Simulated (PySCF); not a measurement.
Electron correlation in Ba (barium, neutral)

[Xe] 5d2, high-spin 3F determinant (an excited configuration). Computed with PySCF 2.14 in x2c-TZVPPall, with the spin-free X2C one-electron Hamiltonian (Gaussian nucleus). Frozen: [Kr] 4d10; 10 electrons correlated.

| level | correlation energy (mhartree) |
| --- | --- |
| CCSD | -197.02 |
| (T) | -5.87 |
| CCSD(T) | -202.89 |

Diagnostics: T1 = 0.0089, D1 = 0.0215, largest double amplitude 0.059.

Task: Is a single reference adequate?

Result: Yes, within this model without spin-orbit coupling: T1 lies below 0.03 and no double amplitude reaches 0.07.

This basis was not built for core-valence correlation, so the inner-shell part is incomplete.
